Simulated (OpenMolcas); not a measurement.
## Worked example: vertical ionisation energy of C6H14S (2,3-dimethyl-2-butanethiol)

C6H14S has 21 atoms, charge 0, and is taken as a singlet. As SMILES, `CC(C)C(C)(C)S`. The coordinates come from a GFN2-xTB relaxation. This is one conformer, not always the lowest.

Both states at this one shape; open shells run unrestricted unless said. 1 Eh = 27.2114 eV.

```
                                   level     program  singlet C6H14S (Eh)  doublet C6H14S+ (Eh)  HOMO of the first (eV)
                HCTH407/ANO-XS-MB (DKH2)  OpenMolcas          -635.782941           -635.381202                   -6.94
               HCTH407/ANO-XS-VDZ (DKH2)  OpenMolcas          -636.395389           -636.073954                   -5.37
HCTH407/ANO-XS-VDZP (DKH2, RICD fitting)  OpenMolcas          -636.491727           -636.176692                   -5.28
```

Question: Work out the vertical ionisation energy at each level.

Answer: 
1. HCTH407/ANO-XS-MB (DKH2): -635.381202 − (-635.782941) = 0.401739 Eh = 10.93 eV; −ε(HOMO) = 6.94 eV.
2. HCTH407/ANO-XS-VDZ (DKH2): -636.073954 − (-636.395389) = 0.321435 Eh = 8.75 eV; −ε(HOMO) = 5.37 eV.
3. HCTH407/ANO-XS-VDZP (DKH2, RICD fitting): -636.176692 − (-636.491727) = 0.315035 Eh = 8.57 eV; −ε(HOMO) = 5.28 eV.

No measured value is set beside it here; the levels span 8.57 to 10.93 eV. In semi-local functionals −ε(HOMO) lies far under the ionisation energy, a result of self-interaction, while the difference of totals does much better. Minimal sets are far from the basis-set limit.

Time and hardware: 6 timed runs behind this (inputs of 21 atoms) took 39 s to 3 min of wall time each (median 72 s), on one thread of Arm Neoverse V1. Launch command of the longest: `pymolcas job.input > job.log`. The hosts were shared with other jobs.
